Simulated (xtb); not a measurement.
xtb input (GFN1-xTB):

```bash
xtb mol.xyz --gfn 1 --sp --chrg -1 --uhf 0
```
mol.xyz:
```
17

C      2.30113124    -0.67248191    -0.54409755
C      1.24316614     0.40795028    -0.88053814
C      0.31318285     0.77660995     0.22907681
C     -0.93249085     0.19919952     0.47988244
C     -1.77589449     0.44169484     1.55905621
C     -1.45830311    -0.80354771    -0.53992950
H      2.90714781    -0.35299621     0.30895553
H      2.97822005    -0.87595553    -1.39092307
H      1.81176607    -1.60810127    -0.26039411
H      0.69079812     0.05366889    -1.76147532
H      1.80140125     1.29323566    -1.23055398
H      0.70133519     1.48172856     0.96250031
H     -2.74622066    -0.03373820     1.63072658
H     -1.50393061     1.14034871     2.34416856
H     -2.46174645    -1.13652897    -0.26830292
H     -0.81616325    -1.68861569    -0.61067873
H     -1.50735838    -0.36959567    -1.54472432
```

Output:

```
-----------------------------------------------------------
     |                   =====================                   |
     |                           x T B                           |
     |                   =====================                   |
     |                         S. Grimme                         |
     |          Mulliken Center for Theoretical Chemistry        |
     |                    University of Bonn                     |
      -----------------------------------------------------------

   xtb is free software: you can redistribute it and/or modify it under
   the terms of the GNU Lesser General Public License as published by
   the Free Software Foundation, either version 3 of the License, or
   (at your option) any later version.

   xtb is distributed in the hope that it will be useful,
   but WITHOUT ANY WARRANTY; without even the implied warranty of
   MERCHANTABILITY or FITNESS FOR A PARTICULAR PURPOSE.  See the
   GNU Lesser General Public License for more details.

   Cite this work as:
   * C. Bannwarth, E. Caldeweyher, S. Ehlert, A. Hansen, P. Pracht,
     J. Seibert, S. Spicher, S. Grimme, WIREs Comput. Mol. Sci., 2020, 11,
     e01493. DOI: 10.1002/wcms.1493

   for GFN2-xTB:
   * C. Bannwarth, S. Ehlert and S. Grimme., J. Chem. Theory Comput., 2019,
     15, 1652-1671. DOI: 10.1021/acs.jctc.8b01176
   for GFN1-xTB:
   * S. Grimme, C. Bannwarth, P. Shushkov, J. Chem. Theory Comput., 2017,
     13, 1989-2009. DOI: 10.1021/acs.jctc.7b00118
   for GFN0-xTB:
   * P. Pracht, E. Caldeweyher, S. Ehlert, S. Grimme, ChemRxiv, 2019, preprint.
     DOI: 10.26434/chemrxiv.8326202.v1
   for GFN-FF:
   * S. Spicher and S. Grimme, Angew. Chem. Int. Ed., 2020, 59, 15665-15673.
     DOI: 10.1002/anie.202004239

   for ALPB and GBSA implicit solvation:
   * S. Ehlert, M. Stahn, S. Spicher, S. Grimme, J. Chem. Theory Comput.,
     2021, 17, 4250-4261. DOI: 10.1021/acs.jctc.1c00471

   for ddCOSMO and CPCM-X implicit solvation:
   * M. Stahn, S. Ehlert, S. Grimme, J. Phys. Chem. A,
     2023, XX, XXXX-XXXX. DOI: 10.1021/acs.jpca.3c04382

   for DFT-D4:
   * E. Caldeweyher, C. Bannwarth and S. Grimme, J. Chem. Phys., 2017,
     147, 034112. DOI: 10.1063/1.4993215
   * E. Caldeweyher, S. Ehlert, A. Hansen, H. Neugebauer, S. Spicher,
     C. Bannwarth and S. Grimme, J. Chem. Phys., 2019, 150, 154122.
     DOI: 10.1063/1.5090222
   * E. Caldeweyher, J.-M. Mewes, S. Ehlert and S. Grimme, Phys. Chem. Chem. Phys.
     2020, 22, 8499-8512. DOI: 10.1039/D0CP00502A

   for sTDA-xTB:
   * S. Grimme and C. Bannwarth, J. Chem. Phys., 2016, 145, 054103.
     DOI: 10.1063/1.4959605

   in the mass-spec context:
   * V. Asgeirsson, C. Bauer and S. Grimme, Chem. Sci., 2017, 8, 4879.
[...]
         :: halogen bond corr.         0.000000000000 Eh    ::
         :: add. restraining           0.000000000000 Eh    ::
         :: total charge              -1.000000000000 e     ::
         :::::::::::::::::::::::::::::::::::::::::::::::::::::

           -------------------------------------------------
          |                Property Printout                |
           -------------------------------------------------

    * Orbital Energies and Occupations

         #    Occupation            Energy/Eh            Energy/eV
      -------------------------------------------------------------
         1        2.0000           -0.4748582             -12.9215
       ...           ...                  ...                  ...
         6        2.0000           -0.3775973             -10.2749
         7        2.0000           -0.3660508              -9.9607
         8        2.0000           -0.3475635              -9.4577
         9        2.0000           -0.3406939              -9.2708
        10        2.0000           -0.3368139              -9.1652
        11        2.0000           -0.3229412              -8.7877
        12        2.0000           -0.3114881              -8.4760
        13        2.0000           -0.3063545              -8.3363
        14        2.0000           -0.2762704              -7.5177
        15        2.0000           -0.2627538              -7.1499
        16        2.0000           -0.2493797              -6.7860
        17        2.0000           -0.2137696              -5.8170
        18        2.0000           -0.1103404              -3.0025 (HOMO)
        19                          0.0183032               0.4981 (LUMO)
        20                          0.0383320               1.0431
        21                          0.0454629               1.2371
        22                          0.0667784               1.8171
        23                          0.0849871               2.3126
        24                          0.0895326               2.4363
        25                          0.1040680               2.8318
        26                          0.1162976               3.1646
        27                          0.1254269               3.4130
        28                          0.1326772               3.6103
        29                          0.1496593               4.0724
       ...                                ...                  ...
        46                          0.7715414              20.9947
      -------------------------------------------------------------
                  HL-Gap            0.1286436 Eh            3.5006 eV
             Fermi-level           -0.0460186 Eh           -1.2522 eV

  Mulliken/CM5 charges         n(s)   n(p)   n(d)
     1C    -0.08937 -0.23796   1.013  3.077  0.000
     2C     0.00093 -0.10546   1.014  2.985  0.000
     3C    -0.31848 -0.37700   1.006  3.313  0.000
     4C     0.04605  0.02480   1.067  2.887  0.000
     5C    -0.36969 -0.46938   0.996  3.374  0.000
     6C    -0.08602 -0.23045   1.004  3.082  0.000
     7H    -0.00599  0.04521   1.006  0.000  0.000
     8H    -0.02389  0.02543   1.024  0.000  0.000
     9H     0.00156  0.05308   0.998  0.000  0.000
    10H    -0.01655  0.03906   1.017  0.000  0.000
    11H    -0.03275  0.02069   1.033  0.000  0.000
    12H    -0.02212  0.03373   1.022  0.000  0.000
    13H    -0.03169  0.02149   1.032  0.000  0.000
    14H    -0.02426  0.02821   1.024  0.000  0.000
    15H    -0.00908  0.04348   1.009  0.000  0.000
    16H    -0.00857  0.04332   1.009  0.000  0.000
    17H    -0.01008  0.04176   1.010  0.000  0.000

Wiberg/Mayer (AO) data.
largest (>0.10) Wiberg bond orders for each atom

 ---------------------------------------------------------------------------
     #   Z sym  total        # sym  WBO       # sym  WBO       # sym  WBO
 ---------------------------------------------------------------------------
     1   6 C    3.989 --     8 H    0.989     7 H    0.989     9 H    0.987
                             2 C    0.980
     2   6 C    3.981 --     3 C    1.024     1 C    0.980    11 H    0.978
                            10 H    0.974
     3   6 C    3.762 --     4 C    1.437     2 C    1.024    12 H    0.974
                             5 C    0.230
     4   6 C    3.978 --     5 C    1.514     3 C    1.437     6 C    0.994
     5   6 C    3.779 --     4 C    1.514    14 H    0.982    13 H    0.980
                             3 C    0.230
     6   6 C    3.985 --     4 C    0.994    15 H    0.986    16 H    0.982
                            17 H    0.981
     7   1 H    1.025 --     1 C    0.989
     8   1 H    1.012 --     1 C    0.989
     9   1 H    1.025 --     1 C    0.987
    10   1 H    1.016 --     2 C    0.974
    11   1 H    1.021 --     2 C    0.978
    12   1 H    1.002 --     3 C    0.974
    13   1 H    1.007 --     5 C    0.980
    14   1 H    1.006 --     5 C    0.982
    15   1 H    1.017 --     6 C    0.986
    16   1 H    1.014 --     6 C    0.982
    17   1 H    1.015 --     6 C    0.981
 ---------------------------------------------------------------------------

Topologies differ in total number of bonds
Writing topology from bond orders to xtbtopo.mol

 dipole moment from electron density (au)
     X       Y       Z
   0.9685  -0.8570  -1.2557  total (Debye):    4.582

           -------------------------------------------------
          | TOTAL ENERGY              -18.775483399251 Eh   |
          | GRADIENT NORM               0.023039234494 Eh/α |
          | HOMO-LUMO GAP               3.500570685644 eV   |
           -------------------------------------------------

------------------------------------------------------------------------
------------------------------------------------------------------------
Note: The following floating-point exceptions are signalling: IEEE_DENORMAL
normal termination of xtb
 total:
 SCF:
```
